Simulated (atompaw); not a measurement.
# Pseudopotential generation for As: PAW (atompaw), PBEsol, scalar-relativistic.

- Element: arsenic (As)
- Generator: atompaw 4.2.0.5
- Type: PAW
- Functional: PBEsol
- Relativity: scalar-relativistic
- Frozen core: [Ar]
- Valence charge: 15
- Reference configuration: 3d10 4s2 4p3
- Partial waves: 4s (bound): rc 1.70 bohr; 4s channel at -0.55 Ry: rc 1.70 bohr; 4p (bound): rc 1.70 bohr; 4p channel at 1.8 Ry: rc 1.70 bohr; 3d (bound): rc 0.80 bohr; 3d channel at -1 Ry: rc 0.80 bohr
- Local potential: bessel scheme, radius 1.40 bohr
- Core correction: smooth core density matched at 1.10 bohr
- Augmentation charge: sinc compensation charge, radius 1.30 bohr; PAW radius 1.70 bohr; waves and projectors: modrrkj vanderbiltortho

All-electron outer shells of the reference configuration (PBEsol, scalar-relativistic, ld1.x):

```
shell  level (eV)  outermost node (bohr)  outermost maximum (bohr)
   3s     -189.91                   0.25                      0.52
   3p     -133.47                   0.22                      0.52
   3d      -40.64                      –                      0.47
   4s      -14.50                   0.73                      1.61
   4p       -5.20                   0.78                      1.97
```

**Question.** Does the generator finish with these settings?

**Answer.** No. atompaw 4.2.0.5 stopped with "atompaw: The overlap operator has at least one negative eigenvalue!": the overlap operator built from these waves and projectors is not positive definite.

Time and hardware: the atompaw run behind this lasted 9 s of wall time on one thread (processor not recorded).
